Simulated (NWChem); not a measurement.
# C$_{2}$H$_{4}$O$_{2}$; SMILES C1OCO1

```xyz
8

C      0.9689     0.0000     0.0000
O      0.0000    -1.0241     0.0000
C     -0.9689     0.0000     0.0000
O      0.0000     1.0241     0.0000
H      1.6075     0.0000    -0.9068
H      1.6075     0.0000     0.9068
H     -1.6075     0.0000     0.9068
H     -1.6075     0.0000    -0.9068
```
Atoms are numbered in this order, from 1.

All runs: NWChem. Pople sets run with spherical d functions. Geometry: optimised at PBE0/def2-SVP. Atomic charges in e: unrestrained fits to the electrostatic potential beside Mulliken populations; buried atoms are poorly determined by the fit.

Task: Estimate the computed values for Hartree-Fock/6-31G*. Quantities: ESP C1; Mulliken C1; ESP O2; Mulliken O2; ESP C3; Mulliken C3; ESP O4; Mulliken O4; relative RMS misfit of the potential (%).

Result: The ESP C1 comes out as 0.75 and the Mulliken C1 is 0.33. The ESP O2 comes out as -0.65, the Mulliken O2 is -0.65 and the ESP C3 is 0.75. The Mulliken C3 comes out as 0.33 and the ESP O4 is -0.65. The Mulliken O4 comes out as -0.65 and the relative RMS misfit of the potential (%) is 26.
